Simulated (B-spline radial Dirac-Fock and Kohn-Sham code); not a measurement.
## Atomic SCF run for Pa³⁺

ΔSCF core binding energies without Breit or QED terms, calculated with an atomic code on a B-spline grid. Keys: rel is the Hamiltonian (dirac, or spin-free x2c and nr, where L3 and M5 stand for the whole 2p and 3d shells), method is hf or an exchange,correlation pair (spin-unpolarised, also for the hole states), nuc the nuclear model, radius_factor scales its radius, rmax is the box in bohr, h the logarithmic mesh step, order the B-spline order, points the quadrature points per cell, c_factor scales the speed of light, and damp, ndamp, maxit and tol steer the iteration. The run stops when the commutator error falls below 10·tol·max(1, Z/10), or the numerical noise floor, and the energy has settled to about 1e-8 Ha; the virial ratio is −V/T.

Input (task.json):

```json
{"items": [{"Z": 91, "q": 3, "cfg": [[1, 0, 2], [2, 0, 2], [2, 1, 6], [3, 0, 2], [3, 1, 6], [3, 2, 10], [4, 0, 2], [4, 1, 6], [4, 2, 10], [4, 3, 14], [5, 0, 2], [5, 1, 6], [5, 2, 10], [5, 3, 2], [6, 0, 2], [6, 1, 6]], "A": 231, "rrms": 5.6995, "do": "settings", "holes": ["K", "L3", "M5"],
  "settings": [{"rel": "dirac", "method": "hf", "nuc": "sphere", "radius_factor": 1.0, "rmax": 80.0, "h": 0.3, "order": 8, "points": 10, "c_factor": 1.0, "maxit": 60, "damp": 0.8, "ndamp": 3, "tol": 1e-08}]}]}
```

Command: `python xray2_run.py task.json out`

Ground-state iterations:

```
iter   energy (Ha)        error
   1   -27266.88511231  3.46e+00
   2   -27272.17261806  2.20e-01
   3   -27272.54380484  1.54e-01
   4   -27272.74870623  1.11e-01
   5   -27272.92096895  6.85e-02
   6   -27272.98582843  2.28e-02
   7   -27272.99308021  1.99e-03
   8   -27272.99313914  2.75e-04
   9   -27272.99314035  2.60e-05
  10   -27272.99314036  1.98e-06
  11   -27272.99314036  2.58e-07
```

The ground state converged in 11 iterations, with total energy -27272.99314 Ha, virial ratio 1.82282 and highest orbital energy -29.27 eV. ΔSCF binding energies: K (1s) 113330.4 eV, L3 (2p3/2) 16815.4 eV, M5 (3d5/2) 3477.3 eV.
